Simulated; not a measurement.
B3C2. The state is a doublet with charge 0. Geometry PBE0-D4/def2-SVP; atoms count from 1.

```xyz
5

B    -0.6604    1.0864   -1.0152
B     0.5594   -0.1711    0.9303
B    -0.2745   -0.4342   -0.5078
C     0.0641    1.0102    0.2057
C     0.3113   -1.4913    0.3870
```

The charge 0 doublet is spin-contaminated (final ⟨S²⟩ up to 1.35, 0.75 for a pure state). The structure comes from a short search, and lower isomers may exist.

Problem. Estimate the Mulliken populations from the PBE0/def2-TZVP orbitals of the program.

Solution. 
```csv
atom,charge (e),spin (α − β)
B1,-0.04,-0.52
B2,0.02,-0.02
B3,-0.05,-0.01
C4,0.07,0.46
C5,0.00,1.10
```
Mulliken values depend strongly on the basis.

Problem. Where does the spin sit?

Solution. Summed by element: B -0.56, C 1.56, of 1 unpaired in all. Largest on single atoms: C5 1.10, B1 -0.52, C4 0.46.

Problem. And the Mayer bond orders between heavy atoms (over 0.3)?

Solution. B1–B3 1.13 (1.65 Å); B1–C4 1.49 (1.42 Å); B2–B3 0.62 (1.68 Å); B2–C4 1.26 (1.47 Å); B2–C5 1.47 (1.45 Å); B3–C4 0.68 (1.65 Å); B3–C5 1.25 (1.50 Å).
